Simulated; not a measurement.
Gas-phase electronic energies from the program, PBE0-D4/def2-TZVP geometries. CCSD(T)/CBS adds triple-zeta CCSD(T) − MP2 to the extrapolated MP2 energy (def2 sets, frozen cores). Functionals use def2-TZVPP. HSE06 is defined as in plane-wave codes. For Ga outer-core shells are correlated without core-valence functions, which leaves a few kJ/mol of doubt a bond. Scalar relativity is left out up to krypton. One conformer a species, not always the lowest.

`C[N](C)[Ga]([Cl])[Cl]` + `[NH2][Ga]([NH2])[F]` → `[F][Ga]([Cl])[Cl]` + `C[N](C)[Ga]([NH2])[NH2]`  (redistribution)

Is it downhill or uphill in electronic energy at CCSD(T)/CBS, and by how much? (An estimate is asked.)

The program gave: Uphill: ΔE = +41.2 kJ/mol.

What do these levels give: BLYP-D4, r2SCAN-D4, r2SCANh-D4, BLYP, r2SCANh, HSE06, BHLYP, SCS-MP2/def2-TZVPP, HF/def2-QZVPP, MP2/def2-QZVPP, MP2/CBS(def2), CCSD/CBS(def2)? (Best estimate.)

The calculation gave: BLYP-D4 38.6, r2SCAN-D4 39.3, r2SCANh-D4 39.5, BLYP 38.9, r2SCANh 39.6, HSE06 39.5, BHLYP 39.9, SCS-MP2/def2-TZVPP 40.7, HF/def2-QZVPP 38.0, MP2/def2-QZVPP 42.5, MP2/CBS(def2) 43.4, CCSD/CBS(def2) 41.1 kJ/mol.

Largest T1 diagnostic among the species: 0.013.

Leaving LDA and LC-ωPBE aside and taking each functional with its dispersion term where it has one, the values, not all of them listed here, spread over 4.3 kJ/mol, from revPBE-D4 to PBE-QIDH. LDA lies +3.3 kJ/mol from PBE without D4.

Wall-clock times of runs on species here: PBE0-D4/def2-TZVP vibrational analysis (4 runs), 30 s to 4.1 min each. They ran on 2 to 4 threads of various AMD EPYC and Intel Xeon processors (where recorded), plus one NVIDIA H100 GPU for one of the runs. Some shared hosts and GPUs; development build.
